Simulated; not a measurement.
Reactions of `C[CH](C)[AlH][SH]`.

Computed with an electronic-structure code on PBE0-D4/def2-TZVP structures; ΔE is electronic, products minus reactants. CCSD(T)/CBS adds triple-zeta CCSD(T) − MP2 to the extrapolated MP2 energy (def2 sets, frozen cores). This one scheme is used for every species. DFT in def2-TZVPP. def2 core potentials past Kr. For Ge, In, Se, W outer-core shells are correlated without core-valence functions, which leaves a few kJ/mol of doubt a bond. Scalar relativity is left out up to krypton. One conformer a species, not always the lowest.

```csv
reaction,ωB97X-V (kcal/mol),CCSD/CBS(def2) (kcal/mol),PBE0-D4 (kcal/mol)
`C[CH](C)[AlH][SH]` + CH₃NH₂ → `CNC(C)C` + `[AlH2][SH]`,6.8,7.8,8.4
`C[CH](C)[AlH][SH]` + `CC(C)[O][Ge][OH]` → `[AlH2][SH]` + `CC(C)[O][Ge][O]C(C)C`,8.2,9.5,10.3
`C[CH](C)[AlH][SH]` + `N=C1O[SiH]1O` → `CO[SiH]1OC1=N` + `C[CH2][AlH][SH]`,9.0,10.2,10.2
`C[CH](C)[AlH][SH]` + `C#CCO` → `C#CCOC` + `C[CH2][AlH][SH]`,7.4,8.4,8.5
`C[CH](C)[AlH][SH]` + `[OH][InH2]` → `CC(C)[O][InH2]` + `[AlH2][SH]`,10.7,11.7,12.6
`C[CH](C)[AlH][SH]` + `OC[SeH]` → `COC[SeH]` + `C[CH2][AlH][SH]`,5.7,6.8,6.6
`C[CH](C)[AlH][SH]` + `[O]=[W]([OH])([F])=[S]` → `C[O][W](=[O])([F])=[S]` + `C[CH2][AlH][SH]`,6.5,7.4,7.2
`C[CH](C)[AlH][SH]` + `NC[SiH3]` → `[SiH3]C[NH][AlH][SH]` + `CCC`,-26.5,-27.2,-25.7
`C[CH](C)[AlH][SH]` + `C[O][GeH]([OH])[F]` → `C[CH](C)[AlH][OH]` + `C[O][GeH]([F])[SH]`,-5.3,-5.3,-5.4
`C[CH](C)[AlH][SH]` + SiH₄ → `[SiH3][AlH][SH]` + `CCC`,-6.7,-6.8,-8.6
```

**Question.** Give the CCSD(T)/CBS values in the same order. (Best estimate.)

**Answer.** The calculation gave: 8.0, 9.6, 10.5, 8.7, 11.9, 6.9, 7.5, -26.9, -5.3, -6.3 kcal/mol.

Largest T1 diagnostic: 0.023, for `[O]=[W]([OH])([F])=[S]`.

Wall times of runs on species here (5 to 23 atoms): PBE0-D4/def2-TZVPP single point (25 runs), 0.45 to 8.5 s each on 2 to 4 threads, plus one NVIDIA H100 GPU for 3 of the runs; PBE0-D4/def2-TZVP vibrational analysis (18 runs), 9 s to 6.4 min each on 2 to 4 threads, plus one NVIDIA H100 GPU for one of the runs. They ran on various AMD EPYC, Arm Neoverse and Intel Xeon processors (where recorded). Some hosts and some GPUs were shared with other jobs. The program was a development build.
